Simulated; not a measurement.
Results of a calculation; reference values are marked as such.
Question: Coherent X-ray form factor from a spherical all-electron density. Level of theory: scalar-relativistic Kohn-Sham, exchange-only LDA, spin-polarised, spherical densities, point nucleus (a radial shooting solver on a logarithmic mesh with Libxc functionals).

| sin(theta)/lambda (1/angstrom) | f0 (electrons) |
|---|---|
| 0.05 | 71.788 |
| 0.1 | 71.161 |
| 0.15 | 70.140 |
| 0.2 | 68.762 |
| 0.25 | 67.071 |
| 0.3 | 65.123 |
| 0.4 | 60.684 |
| 0.5 | 55.899 |
| 0.6 | 51.150 |
| 0.8 | 42.671 |
| 1 | 35.961 |
| 1.25 | 29.543 |
| 1.5 | 24.571 |
| 2 | 17.871 |

The species is in the configuration that NIST lists as its ground one. Which atom or ion scatters so?

Answer: The neptunium ion Np21+, [Xe] 4f14 5d4. Extrapolating in s^2 from the first two rows gives f0(0) = 72.0, near the electron count 72; among species with that count, the fall with angle is slower the higher Z, and the table is that of Z = 93.

Time and hardware: the calculation behind this needed 0.3 s of wall time on one thread (processor not recorded).
